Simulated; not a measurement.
Task: Valence configurations of the mendelevium ion Md2+ (all share [Rn]). Calculated with a radial shooting solver on a logarithmic mesh with Libxc functionals: scalar-relativistic Kohn-Sham, PBE, spin-polarised, spherical densities, finite nucleus; open shells are filled with parallel spins first (spin-orbit coupling, left out, can overturn this in heavy ions); Fermi nuclear charge, rms radius 5.89 fm (estimated from 0.836 A^(1/3) + 0.57 fm). Order these by energy: 5f12.5 7p0.5; 5f12 7s1; 5f11 6d2; 5f11.5 6d1.5; 5f11.5 7s1.5; 5f11 7s2; 5f11.5 6d0.5 7p1; 5f13; 5f12.5 7s0.5; 5f12.5 6d0.5.

Result: From the lowest, in eV above it: 5f13 0.000; 5f12.5 7s0.5 2.491; 5f12.5 6d0.5 3.812; 5f12.5 7p0.5 5.511; 5f12 7s1 5.938; 5f11.5 7s1.5 10.879; 5f11.5 6d1.5 13.277; 5f11 7s2 16.907; 5f11.5 6d0.5 7p1 18.011; 5f11 6d2 18.974. NIST lists [Rn] 5f13 as the ground configuration; this level of theory agrees among the configurations tried. The energies are those of spherical high-spin densities, not of single terms.

Cost: 10 timed runs behind this took 0.54 to 0.61 s of wall time each (median 0.57 s), on one thread (processor not recorded).
